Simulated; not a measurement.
Fl, 114 electrons, occupied as [Rn] 5f14 6d10 7s2 7p2 (a chosen configuration; the ground configuration is not known).

Calculated with a radial shooting solver on a logarithmic mesh with Libxc functionals: Dirac Kohn-Sham, PBE, spin-unpolarised, spherical densities, finite nucleus; open shells fill j = l - 1/2 first; Fermi nuclear charge, rms radius 6.1 fm (estimated from 0.836 A^(1/3) + 0.57 fm).

Energy parts (hartree):
part                        energy
total                  -49746.2358
kinetic                 72518.4703
electron-nucleus      -139159.9411
Hartree                 17624.9127
exchange-correlation     -729.6777

Orbitals (lengths in bohr, moments of r in powers of bohr; r(max) is where P^2 peaks):
orbital  occ.  eigenvalue (hartree)       <r>    r(max)  small-component weight
1s1/2       2             -7383.571  0.009488  0.005021                2.15e-01
2s1/2       2             -1513.395   0.03887   0.03342                5.35e-02
2p1/2       2             -1478.439   0.02992   0.02144                5.44e-02
2p3/2       4             -1036.961   0.04369   0.03385                4.04e-02
3s1/2       2             -407.1045    0.1034   0.09661                1.88e-02
3p1/2       2             -389.1646   0.09524   0.08752                1.90e-02
3p3/2       4             -282.1097    0.1198    0.1115                1.48e-02
3d3/2       4             -253.2047    0.1020   0.08411                1.47e-02
3d5/2       6             -235.3505    0.1085   0.08990                1.39e-02
4s1/2       2             -117.2509    0.2219    0.2142                7.37e-03
4p1/2       2             -108.2772    0.2170    0.2081                7.32e-03
4p3/2       4             -77.60356    0.2615    0.2518                5.71e-03
4d3/2       4             -63.48909    0.2527    0.2377                5.48e-03
4d5/2       6             -58.63647    0.2643    0.2488                5.15e-03
4f5/2       6             -40.13985    0.2434    0.2028                4.80e-03
4f7/2       8             -38.70394    0.2488    0.2075                4.66e-03
5s1/2       2             -30.89254    0.4379    0.4259                2.82e-03
5p1/2       2             -26.81513    0.4437    0.4287                2.72e-03
5p3/2       4             -17.92762    0.5302    0.5100                2.06e-03
5d3/2       4             -11.94834    0.5584    0.5255                1.82e-03
5d5/2       6             -10.70617    0.5836    0.5480                1.69e-03
6s1/2       2              -5.80421    0.8862    0.8380                8.64e-04
6p1/2       2              -4.29264    0.9400    0.8756                7.69e-04
5f5/2       6              -3.61531    0.6666    0.5840                1.26e-03
5f7/2       8              -3.34448    0.6824    0.5960                1.21e-03
6p3/2       4              -2.36242     1.168     1.067                5.08e-04
6d3/2       4              -0.62641     1.497     1.258                3.08e-04
7s1/2       2              -0.48465     2.213     1.907                1.38e-04
6d5/2       6              -0.46990     1.618     1.335                2.64e-04
7p1/2       2              -0.18080     2.821     2.250                8.13e-05
7p3/2       0              -0.05164     4.419     3.280                2.91e-05

The highest occupied level is 7p1/2 at -4.920 eV. Summed over all electrons, <r^2> = 83.73 bohr^2, which gives a Langevin (diamagnetic) susceptibility term of -66.3 x 10^-6 cm^3/mol. The electron density at the nucleus is 4.196e+07 e/bohr^3.

Run time: the run behind this needed 0.3 s of wall time on one thread (processor not recorded).
